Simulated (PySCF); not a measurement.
Electrostatic solvation of a mixed set.

All values: CAM-B3LYP/def2-SVPD (PySCF, non-relativistic), each on one gas-phase PBE0-D3(BJ)/def2-SVP geometry that isn't relaxed in the solvent. The solvent is an IEF-PCM continuum (van der Waals radii × 1.2). The model holds no explicit solvent molecules, cavitation or dispersion. Spin–orbit coupling is left out although an atom past zinc is present.

**Question.** Order them by E(solvent) − E(gas) in acetone (ε = 20.49), most negative first (kcal/mol).
A. `[F:1][C:2]([F:3])([Cl:4])[CH2:5]/[CH:6]=[CH:7]\[Cl:8]` with F1–C2–C5–C6 -59°, C2–C5–C6–C7 -123°
B. `[CH2:1]=[CH:2][CH2:3][SeH:4]` with C1–C2–C3–Se4 -117°, C2–C3–Se4–H 58°
C. `[SeH:1][CH:2]1[CH2:3][CH2:4]1` with H–Se1–C2–C3 142°
D. `[SiH3:1][NH:2][SiH2:3][GeH2:4][GeH3:5]` with Si1–N2–Si3–Ge4 7°, N2–Si3–Ge4–Ge5 -66°

**Answer.** A (-3.8), B (-3.1), C (-2.4), D (-1.7).

```tsv
SMILES	charge	ΔE (kcal/mol)	polarisation term (kcal/mol)	HOMO shift (eV)	dipole gas (D)	dipole solvent (D)	atoms	lowest singlet, gas (eV)	lowest singlet, solvent (eV)
FC(F)(Cl)C/C=C\Cl	0	-3.8	-4.3	+0.23	2.02	2.55	12	6.73	6.67
C=CC[SeH]	0	-3.1	-3.4	-0.04	1.21	1.64	10	4.75	4.89
[SeH]C1CC1	0	-2.4	-2.8	-0.07	1.47	1.96	10	4.94	5.07
[SiH3]N[SiH2][GeH2][GeH3]	0	-1.7	-1.9	+0.18	1.07	1.40	16	6.03	6.10
```

The polarisation term is half the interaction of the solute with the induced surface charges. Singlets are vertical TDDFT energies (frozen core, non-equilibrium response), the lowest in each medium.

Timing: 8 timed runs behind this (TDDFT CAM-B3LYP/def2-SVPD; inputs of 10 to 16 atoms) needed 22 s to 4.9 min of wall time each (median 58 s), on one thread of Intel Xeon 6975P-C (where recorded). Some hosts were shared, so the times are rough.
